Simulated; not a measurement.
def2 core potentials replace the inner electrons of Sn. The geometry is a symmetric top (two equal second moments of its nuclear charge) and had no frequency check at the DFT level, so a distortion to lower symmetry isn't ruled out.

Cartesian coordinates (Å):
SMILES: F[C]([Sn]([Cl])([Cl])[Cl])(F)F
```xyz
8

F      1.8008    -0.1738    -1.0656
C      1.2219    -0.0749     0.1247
F      1.6895     1.0069     0.7352
F      1.5467    -1.1418     0.8443
Sn    -0.9706     0.0594    -0.0990
Cl    -1.5314     1.9331    -1.3507
Cl    -1.7802    -1.8316    -1.1760
Cl    -1.9769     0.2227     1.9872
```
Charge 0, spin multiplicity 1.

Give the total energy, HOMO and LUMO at the level CAM-B3LYP-D3(BJ)/def2-TZVP // PBE0-D3(BJ)/def2-SVP.


```
Property            Result
------------  ------------
total energy  -52594.55 eV
HOMO             -10.79 eV
LUMO              -2.01 eV
```
